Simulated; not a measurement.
Values are calculated unless marked as measured or tabulated.
Pu34+, configuration [Kr] 4d10 4f14.

Code: a radial shooting solver on a logarithmic mesh with Libxc functionals. Model: non-relativistic Kohn-Sham, r2SCAN, spin-polarised, spherical densities, point nucleus; meta-GGA in the generalised Kohn-Sham scheme; relativity is left out, which matters for an element this heavy.

Energy parts (hartree):
part                       energy
total                 -26476.2010
kinetic                26472.4221
electron-nucleus      -60421.5494
Hartree                 7884.6600
exchange-correlation    -411.7337

Orbitals (lengths in bohr, moments of r in powers of bohr):
| orbital | occ. | eigenvalue (hartree) | <r^4> |
|---|---|---|---|
| 1s | 2 | -3902.898 | 3.009e-07 |
| 2s | 2 | -712.3194 | 0.00004682 |
| 2p | 6 | -690.7666 | 0.00002899 |
| 3s | 2 | -208.4940 | 0.001483 |
| 3p | 6 | -197.9341 | 0.001283 |
| 3d | 10 | -178.2819 | 0.0008140 |
| 4s | 2 | -79.51249 | 0.02640 |
| 4p | 6 | -74.53792 | 0.02672 |
| 4d | 10 | -65.29951 | 0.02656 |
| 4f | 14 | -52.58522 | 0.02356 |

The highest occupied level is 4f at -1430.9 eV. The density falls to 0.001 e/bohr^3 at r = 1.07 bohr. Summed over all electrons, <r^2> = 4.587 bohr^2, which gives a Langevin (diamagnetic) susceptibility term of -3.63 x 10^-6 cm^3/mol. Virial ratio -V/T = 2.00014.

The calculation behind this took 0.3 s of wall time on one thread (processor not recorded).
